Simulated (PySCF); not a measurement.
Working with the constants of ZnAt

PBE0 constants of ZnAt, ²Σ⁺ (doublet), unpaired electrons σ ↑ (basis Zn def2-SVP, At def2-SVP with ECP60; scalar-relativistic core potentials; PySCF 2.14; masses 63.9291 and 209.9871 u):

```
ωe              : 190.8 cm⁻¹
ωexe            : 0.663 cm⁻¹
Be              : 0.050456 cm⁻¹
αe              : 0.000211 cm⁻¹
D (centrifugal) : 1.41e-08 cm⁻¹
De to Zn + At   : 1.39 eV
```

Question: Give the vibrational terms G(v) and spacings up to v = 6.

Answer: G(v) = ωe(v+½) − ωexe(v+½)².

| v | G(v) (cm⁻¹) | G(v) − G(v−1) | Bv (cm⁻¹) |
| --- | --- | --- | --- |
| 0 | 95.2 |  | 0.05035 |
| 1 | 284.7 | 189.5 | 0.05014 |
| 2 | 472.9 | 188.1 | 0.04993 |
| 3 | 659.7 | 186.8 | 0.04972 |
| 4 | 845.2 | 185.5 | 0.04951 |
| 5 | 1029.3 | 184.2 | 0.04930 |
| 6 | 1212.2 | 182.8 | 0.04908 |

Question: How well does the Morse estimate ωe²/(4ωexe) reproduce De, and what is D0?

Answer: It gives 1.70 eV, 122 % of the computed De. D0 = De − G(0) = 1.39 − 0.01 = 1.38 eV.

Spin–orbit coupling is left out, which matters for elements this heavy, above all for dissociation energies. The state is the lowest determinant that a PBE0 search found; another state may lie lower at other levels.
